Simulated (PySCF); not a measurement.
CH3Cd, charge +1, singlet, geometry from GFN2-xTB (such geometries of metal compounds can be far from the true shape) (core potentials on Cd).

PySCF was given this input:
```python
from pyscf import gto, scf, solvent

mol = gto.M(
    atom='''
Cd   -0.24889758   -0.15444943   -0.19913815
C     1.25821591    0.78076583    1.00667426
H     1.79402568   -0.03886551    1.49844868
H     0.71710328    1.42231103    1.71119295
H     1.88665954    1.34553204    0.30894404
''',
    basis='def2-svpd',
    ecp={'Cd': 'def2-svpd'},
    charge=1,
    verbose=4,
)

mf = scf.RHF(mol)
mf.kernel()
```

Problem. What does this run give for the number of basis functions, HOMO energy, nuclear repulsion energy?

Solution. 
| Property | Result |
|---|---|
| number of basis functions | 78 |
| HOMO energy | -15.66 eV |
| nuclear repulsion energy | 51.1110 Eh |
